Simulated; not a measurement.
Problem. The curium ion Cm0.25+, 95.75 electrons, occupied as [Rn] 5f7.75 6d1 7s1 (fractional occupations, a model configuration). All-electron calculation, Dirac Kohn-Sham, LDA (Slater exchange, Perdew-Wang correlation), spin-unpolarised, spherical densities, finite nucleus; open shells are shared between the two j in proportion to 2j + 1; Fermi nuclear charge, rms radius 5.8153 fm. Program: a radial shooting solver on a logarithmic mesh with Libxc functionals. Some entries of the table are withheld. Estimate them.

orbital,occ.,eigenvalue (hartree),r(max) (bohr)
1s1/2,2,-4713.721,0.007518
2s1/2,2,-895.0045,0.04549
2p1/2,2,-865.6769,0.03202
2p3/2,4,-691.7000,0.04149
3s1/2,2,-229.0260,0.1287
3p1/2,2,-215.3583,(1)
3p3/2,4,-174.8306,(2)
3d3/2,4,-152.9861,0.1052
3d5/2,6,-144.9593,0.1101
4s1/2,2,-59.78057,0.2857
4p1/2,2,-53.48748,0.2810
4p3/2,4,-42.68528,0.3169
4d3/2,4,-32.62373,(3)
4d5/2,6,-30.66559,(4)
4f5/2,6,-17.40307,0.2640
4f7/2,8,-16.87425,0.2684
5s1/2,2,-13.55893,0.5863
5p1/2,2,-11.01978,0.6000
5p3/2,4,-8.31334,0.6732
5d3/2,4,-4.57539,0.7192
5d5/2,6,-4.17216,0.7428
6s1/2,2,-1.99319,1.238
6p1/2,2,-1.24951,1.346
6p3/2,4,-0.82690,1.558
5f5/2,3.32143,-0.21200,0.9165
7s1/2,1,-0.19665,(5)
5f7/2,4.42857,-0.16328,0.9358
6d3/2,0.4,(6),2.296
6d5/2,0.6,(7),2.474

Solution. 
(1) 3p1/2 r(max) (bohr): 0.1187
(2) 3p3/2 r(max) (bohr): 0.1374
(3) 4d3/2 r(max) (bohr): 0.3039
(4) 4d5/2 r(max) (bohr): 0.3140
(5) 7s1/2 r(max) (bohr): 3.303
(6) 6d3/2 eigenvalue (hartree): -0.10496
(7) 6d5/2 eigenvalue (hartree): -0.08765

Time and hardware: the calculation behind this took 0.18 s (wall time) on one thread (processor not recorded).
